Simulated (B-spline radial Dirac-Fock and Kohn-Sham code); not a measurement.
Fm⁵⁺: L3-M23M23 lines in intermediate coupling

System: Fm⁵⁺ in the configuration 1s2 2s2 2p6 3s2 3p6 3d10 4s2 4p6 4d10 4f14 5s2 5p6 5d10 5f9 6s2 6p6.

Input file task.json (cfg lists n, l and occupation; rrms is the nuclear radius in fm):

```json
{"items": [{
  "Z": 100,
  "q": 5,
  "cfg": [[1, 0, 2], [2, 0, 2], [2, 1, 6], [3, 0, 2], [3, 1, 6], [3, 2, 10], [4, 0, 2], [4, 1, 6], [4, 2, 10], [4, 3, 14], [5, 0, 2], [5, 1, 6], [5, 2, 10], [5, 3, 9], [6, 0, 2], [6, 1, 6]],
  "A": 257,
  "rrms": 5.8852,
  "do": ["binding", "quiet", "double"]
}]}
```

Command: `python xray_run.py task.json out`

The computed values come from a B-spline atomic structure program: multi-electron Dirac-Fock with separately optimised hole states, Breit and Lamb-shift corrections added in first order. The two-hole levels come from diagonalising the Coulomb interaction among the jj configurations; intensities are independent-particle Coulomb rates. Kinetic energies are from the vacuum level. Correlation energy is missing from these numbers. Open outer shells are spectators and are not coupled to the holes.

| kinetic energy (eV) | J | leading jj holes (weight) | leading LS term (weight) | intensity (%) |
| --- | --- | --- | --- | --- |
| 7090.5 | 0 | M2M2 (1.00) | ³P0 (0.66) | 0.0 |
| 8477.6 | 2 | M2M3 (1.00) | ¹D2 (0.67) | 34.0 |
| 8491.0 | 1 | M2M3 (1.00) | ³P1 (1.00) | 14.8 |
| 9835.3 | 0 | M3M3 (1.00) | ¹S0 (0.66) | 12.1 |
| 9862.6 | 2 | M3M3 (1.00) | ³P2 (0.67) | 39.0 |

The strongest line, by its leading LS label ³P2, lies at 9862.6 eV. The mean weight of the leading component is 1.00 in jj and 0.73 in LS coupling, so jj labels describe these levels better.

Run: 61 s of CPU time on 1 thread of Neoverse-V1 (shared host), peak memory 0.64 GiB.
